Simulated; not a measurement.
C₄H₆BCl, SMILES `CC1=CB(Cl)C1`. The species carries charge 0 and has multiplicity 1.

```xyz
12

C     0.9195    0.2687   -1.4424
C     0.2610    0.0392   -0.1378
C     0.7453   -0.0670    1.1246
B    -0.6863   -0.2597    1.6048
Cl   -1.4616   -0.4991    3.1492
C    -1.2325   -0.1435    0.1106
H     2.0011    0.3732   -1.3490
H     0.5106    1.1689   -1.9132
H     0.6960   -0.5599   -2.1228
H     1.7681   -0.0061    1.4733
H    -1.6688   -1.0353   -0.3493
H    -1.8523    0.7205   -0.1478
```

**Question.** What are the harmonic wavenumbers in cm⁻¹ at PBE0-D4/def2-TZVP (finite differences of forces, unscaled)? (Estimate.)

**Answer.** The calculation gave: 10i, 170, 218, 377, 407, 421, 439, 679, 829, 890, 933, 973, 1001, 1006, 1054, 1123, 1168, 1235, 1322, 1390, 1448, 1458, 1461, 1625, 3038, 3054, 3095, 3096, 3142, 3224.

Wall times of runs on this molecule (12 atoms): PBE0-D4/def2-TZVP relaxation, 30 s; PBE0-D4/def2-TZVP vibrational analysis, 3 min. They ran on 4 threads of Arm Neoverse V1 (where recorded). Some hosts were shared, and the program was a development build.
